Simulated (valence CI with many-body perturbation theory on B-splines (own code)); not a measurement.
## Level structure of Rg⁷⁸⁺

Calculated by configuration interaction combined with many-body perturbation theory (CI+MBPT): five valence electrons over a frozen Dirac-Fock core [Ar] 3d10, a basis of 11 s, 11 p, 10 d, 8 f, 5 g, 2 h functions for each j, with the one-electron correlation potential Σ1, the two-electron term Σ2, the three-electron term Σ3, Breit, model QED; selected CI, second order for the rest, scaled by the run's own slope (own B-spline code, finite nucleus).

No measured spectrum was set against this ion. As an estimate, large intervals hold to a few tenths of a per cent, small ones and those within an open d or f shell to about a per cent. Among the levels kept, up to 2300 cm⁻¹ of a level comes from second order outside the variational space, and about a tenth of that is noise between levels of different J, which matters for small intervals. The start configuration was taken from a lighter ion of the sequence.

Levels 91 to 135 of 180, with energies above the lowest level, (4s^2 4p1/2^2 4p3/2) J=3/2. "Leading %" is the weight of the configuration and term that name the level; weights of strongly mixed levels are sums over their largest components and can fall short. In the jj column 3d3/2^4 stands for four electrons in 3d with j = 3/2.

| No. | Configuration | Term | J | E (Ry) | Leading % | Leading jj | g |
| --- | --- | --- | --- | --- | --- | --- | --- |
| 91 | 4s4p³4f | ²F | 5/2 | 140.10 | 34 | 4s 4p1/2^2 4p3/2 4f5/2 (87 %) | 0.924 |
| 92 | 4s4p³4f | ²D | 3/2 | 140.63 | 35 | 4s 4p1/2^2 4p3/2 4f5/2 (91 %) | 0.776 |
| 93 | 4s4p³4f | ²G | 7/2 | 140.98 | 21 | 4s 4p1/2^2 4p3/2 4f5/2 (72 %) | 0.936 |
| 94 | 4s4p³4f | ⁴G | 11/2 | 142.18 | 52 | 4s 4p1/2^2 4p3/2 4f7/2 (99 %) | 1.264 |
| 95 | 4s4p³4f | ⁴F | 7/2 | 142.55 | 28 | 4s 4p1/2^2 4p3/2 4f7/2 (95 %) | 1.216 |
| 96 | 4s4p³4f | ⁴F | 9/2 | 142.58 | 42 | 4s 4p1/2^2 4p3/2 4f7/2 (90 %) | 1.229 |
| 97 | 4s4p³4f | ²F | 5/2 | 143.04 | 32 | 4s 4p1/2^2 4p3/2 4f7/2 (95 %) | 1.068 |
| 98 | 4s²4p4d4f | ⁴I | 9/2 | 143.50 | 59 | 4s^2 4p1/2 4d3/2 4f5/2 (99 %) | 0.805 |
| 99 | 4s4p³4f | ²D | 3/2 | 143.80 | 45 | 4s 4p1/2^2 4p3/2 4f7/2 (96 %) | 0.835 |
| 100 | 4s4p³4f | ²F | 7/2 | 144.28 | 37 | 4s 4p1/2^2 4p3/2 4f7/2 (90 %) | 1.098 |
| 101 | 4s4p³4f | ²G | 9/2 | 144.33 | 36 | 4s 4p1/2^2 4p3/2 4f7/2 (94 %) | 1.119 |
| 102 | 4s²4p²5s | ⁴P | 1/2 | 144.61 | 45 | 4s^2 4p1/2^2 5s (100 %) | 1.994 |
| 103 | 4s²4p4d4f | ⁴G | 5/2 | 144.67 | 40 | 4s^2 4p1/2 4d3/2 4f5/2 (97 %) | 0.793 |
| 104 | 4s4p³4f | ²D | 5/2 | 144.77 | 33 | 4s 4p1/2^2 4p3/2 4f7/2 (92 %) | 1.176 |
| 105 | 4s²4p4d4f | ⁴H | 7/2 | 145.00 | 48 | 4s^2 4p1/2 4d3/2 4f5/2 (99 %) | 0.800 |
| 106 | 4s²4p4d4f | ²D | 3/2 | 145.36 | 40 | 4s^2 4p1/2 4d3/2 4f5/2 (98 %) | 0.828 |
| 107 | 4s4p⁴ | ⁴P | 3/2 | 146.53 | 80 | 4s 4p1/2 4p3/2^3 (95 %) | 1.559 |
| 108 | 4s²4p4d4f | ²P | 1/2 | 146.59 | 42 | 4s^2 4p1/2 4d3/2 4f5/2 (98 %) | 0.956 |
| 109 | 4s²4p4d4f | ²G | 7/2 | 146.79 | 38 | 4s^2 4p1/2 4d3/2 4f5/2 (93 %) | 0.843 |
| 110 | 4s²4p4d4f | ²F | 5/2 | 147.66 | 38 | 4s^2 4p1/2 4d3/2 4f5/2 (92 %) | 0.850 |
| 111 | 4s²4p4d4f | ²D | 3/2 | 147.73 | 41 | 4s^2 4p1/2 4d3/2 4f5/2 (94 %) | 0.821 |
| 112 | 4s4p⁴ | ²D | 5/2 | 147.79 | 64 | 4s 4p1/2 4p3/2^3 (94 %) | 1.301 |
| 113 | 4s²4p4d4f | ²H | 9/2 | 148.56 | 26 | 4s^2 4p1/2 4d3/2 4f7/2 (98 %) | 1.014 |
| 114 | 4s²4p4d4f | ⁴G | 7/2 | 148.68 | 25 | 4s^2 4p1/2 4d3/2 4f7/2 (97 %) | 1.064 |
| 115 | 4s²4p4d4f | ⁴D | 5/2 | 149.01 | 25 | 4s^2 4p1/2 4d3/2 4f7/2 (96 %) | 1.163 |
| 116 | 4s4p⁴ | ²P | 1/2 | 149.14 | 61 | 4s 4p1/2 4p3/2^3 (93 %) | 1.348 |
| 117 | 4s²4p4d4f | ⁴I | 11/2 | 149.14 | 32 | 4s^2 4p1/2 4d3/2 4f7/2 (97 %) | 0.995 |
| 118 | 4s4p⁴ | ²D | 3/2 | 149.23 | 45 | 4s 4p1/2 4p3/2^3 (92 %) | 1.071 |
| 119 | 4s²4p4d4f | ⁴P | 3/2 | 149.34 | 30 | 4s^2 4p1/2 4d3/2 4f7/2 (98 %) | 1.431 |
| 120 | 4s4p²4d² | ⁴F | 9/2 | 149.92 | 33 | 4s 4p1/2^2 4d5/2^2 (94 %) | 1.263 |
| 121 | 4s4p²4d² | ²D | 5/2 | 150.58 | 23 | 4s 4p1/2^2 4d5/2^2 (96 %) | 1.334 |
| 122 | 4s²4p4d4f | ²F | 7/2 | 151.15 | 30 | 4s^2 4p1/2 4d3/2 4f7/2 (86 %) | 1.109 |
| 123 | 4s²4p4d4f | ²G | 9/2 | 151.39 | 31 | 4s^2 4p1/2 4d3/2 4f7/2 (92 %) | 1.069 |
| 124 | 4s4p²4d² | ²D | 3/2 | 151.45 | 27 | 4s 4p1/2^2 4d5/2^2 (96 %) | 1.048 |
| 125 | 4s4p²4d² | ²F | 7/2 | 151.47 | 24 | 4s 4p1/2^2 4d5/2^2 (86 %) | 1.086 |
| 126 | 4s²4p4d4f | ²D | 5/2 | 151.78 | 33 | 4s^2 4p1/2 4d3/2 4f7/2 (93 %) | 1.209 |
| 127 | 4s4p²4d² | ⁴P | 1/2 | 152.05 | 40 | 4s 4p1/2^2 4d5/2^2 (97 %) | 1.952 |
| 128 | 4s²4p²5p | ²P° | 1/2 | 152.21 | 47 | 4s^2 4p1/2^2 5p1/2 (100 %) | 0.653 |
| 129 | 4s²4p²4d | ²D | 3/2 | 154.70 | 29 | 4s^2 4p3/2^2 4d3/2 (90 %) | 1.189 |
| 130 | 4s²4p²4d | ²F | 7/2 | 154.79 | 41 | 4s^2 4p3/2^2 4d3/2 (99 %) | 1.093 |
| 131 | 4s²4p²4d | ²F | 5/2 | 154.79 | 27 | 4s^2 4p3/2^2 4d3/2 (96 %) | 1.141 |
| 132 | 4s²4p²4d | ⁴P | 1/2 | 154.93 | 49 | 4s^2 4p3/2^2 4d3/2 (93 %) | 1.767 |
| 133 | 4s²4p²4d | ²D | 3/2 | 155.99 | 70 | 4s^2 4p3/2^2 4d3/2 (97 %) | 0.808 |
| 134 | 4s²4p4d4f | ⁴H | 9/2 | 157.53 | 32 | 4s^2 4p1/2 4d5/2 4f5/2 (98 %) | 0.969 |
| 135 | 4s²4p4d4f | ⁴G | 7/2 | 157.58 | 28 | 4s^2 4p1/2 4d5/2 4f5/2 (98 %) | 0.979 |

Where two levels of one J and parity lie close, their mixing, g and order are uncertain.

Run time: a run of the calculation behind this took 4.9 min (wall time) on one thread of Arm Neoverse V2. The host was shared with other jobs.
